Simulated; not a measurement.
A set of 12 reactions (ligand exchange), with CCSD(T)/CBS values in kJ/mol:

```csv
reaction,ΔE
`N#C[SiH2]C#N` + PH₃ → `N#C[SiH2]P` + `C#N`,3.4
`BB1CO1` + H–F → `FB1CO1` + BH₃,-110.6
`B[SiH2]C(O)F` + HBr → `OC(F)[SiH2]Br` + BH₃,-110.0
`CNB(C)C` + CH₃SH → `CSB(C)C` + CH₃NH₂,41.1
`[NH2][GeH2][SiH2]F` + `[NH2][GeH2][OH]` → `[NH2][GeH2][O][GeH2][NH2]` + `F[SiH3]`,-62.4
`COB(O)Br` + NH₃ → `COB(N)O` + HBr,-11.3
`CNB(F)S` + HCl → `FB(S)Cl` + CH₃NH₂,37.7
`[OH][GeH]([F])[S][SiH3]` + CH₃OH → `C[O][GeH]([OH])[F]` + `[SiH3]S`,11.2
`COB(O)Br` + CH₃OH → `COB(O)OC` + HBr,-47.2
`[SiH3][O][Al]([Cl])[Br]` + H–F → `[F][Al]([Cl])[Br]` + `O[SiH3]`,-15.8
`[GaH2][CH]1CO1` + CH₃SH → `C[S][GaH2]` + `C1CO1`,-117.2
`[AlH2]/[CH]=C/B[SiH3]` + `CN[SiH3]` → `CN([SiH3])B[SiH3]` + `C=[CH][AlH2]`,-127.9
```

Computed with an electronic-structure code on PBE0-D4/def2-TZVP structures; ΔE is electronic, products minus reactants. CCSD(T)/CBS adds triple-zeta CCSD(T) − MP2 to the extrapolated MP2 energy (def2 sets, frozen cores). This one scheme is used for every species. Functionals use def2-TZVPP. For Br, Ga, Ge outer-core shells are correlated without core-valence functions, which leaves a few kJ/mol of doubt a bond. Scalar relativity is left out up to krypton. Each species was taken in one conformer, which may not be the lowest.

**Question.** Give the mean, mean absolute and largest difference (level minus CCSD(T)/CBS, kJ/mol) for: PBE-D4, r2SCAN-D4, PBE0-D4, ωB97M-V, PBE0, HF/def2-TZVPP, MP2/def2-TZVPP, SCS-MP2/def2-TZVPP, CCSD/def2-TZVPP, CCSD(T)/def2-TZVPP, MP2/def2-QZVPP, HF/CBS(def2), MP2/CBS(def2), CCSD/CBS(def2). (Estimate.)

**Answer.** Computed: 
```csv
level,mean,mean absolute,largest
PBE-D4,3.3,7.8,19.8
r2SCAN-D4,-0.7,3.2,-6.0
PBE0-D4,2.0,5.2,14.5
ωB97M-V,-1.3,2.3,-7.6
PBE0,2.1,5.9,18.5
HF/def2-TZVPP,-5.5,12.3,-30.7
MP2/def2-TZVPP,-1.9,4.1,-12.3
SCS-MP2/def2-TZVPP,-2.4,4.8,-14.8
CCSD/def2-TZVPP,-1.0,4.5,-7.7
CCSD(T)/def2-TZVPP,-0.9,3.4,-6.4
MP2/def2-QZVPP,-1.4,3.8,-10.6
HF/CBS(def2),-5.7,12.8,-31.2
MP2/CBS(def2),-1.0,4.1,-12.9
CCSD/CBS(def2),-0.1,1.7,3.2
```

The largest T1 diagnostic in the set is 0.016, for `BB1CO1` (customary mark 0.02).

CCSD(T)/CBS is a level of theory with its own doubt, and the functionals carry their triple-zeta basis error, so these figures describe this set and don't rank the functionals.

Wall-clock times of runs on species here (2 to 15 atoms): PBE-D4/def2-TZVPP single point (40 runs), 0.2 to 15 s each on 2 to 4 threads, plus one NVIDIA H100 GPU for one of the runs; B97M-V/def2-TZVPP single point (32 runs), 0.45 to 12 s each on 2 to 4 threads; PBE0-D4/def2-TZVP relaxation (40 runs), 0.65 s to 1.7 min each on 2 to 4 threads, plus one NVIDIA H100 GPU for 2 of the runs; PBE0-D4/def2-TZVP vibrational analysis (31 runs), 1.2 s to 5.2 min each on 2 to 4 threads. They ran on various AMD EPYC, Arm Neoverse and Intel Xeon processors (where recorded). Some hosts and some GPUs were shared, and the program was a development build.
